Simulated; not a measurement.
Series: Si29H36, core. All species are isolated molecules in the gas phase. Each species was relaxed from one start; no search for lower structures was made at this level. In the def2 sets, heavy atoms carry core potentials.

These are CAM-B3LYP-D3(BJ)/def2-SVP // PBE-D3(BJ)/def2-SVP in values and carry that method's errors. All candidates: neutral, multiplicity 1.

| Quantity | Result |
|---|---|
| dipole moment | 0.00 D |
| LUMO | -0.66 eV |
| HOMO–LUMO gap | 7.57 eV |

Task: Identify which member has these values.
A. TeSi28H36 (central Si replaced)
B. CSi28H36 (central Si replaced)
C. Si29H36 nanodot
D. SnSi28H36 (central Si replaced)

Result: C, Si29H36 nanodot. The others give TeSi28H36 (central Si replaced): 8.74 D, -1.46 eV, 4.09 eV; CSi28H36 (central Si replaced): 0.00 D, -0.78 eV, 7.40 eV; SnSi28H36 (central Si replaced): 0.00 D, -0.73 eV, 7.32 eV
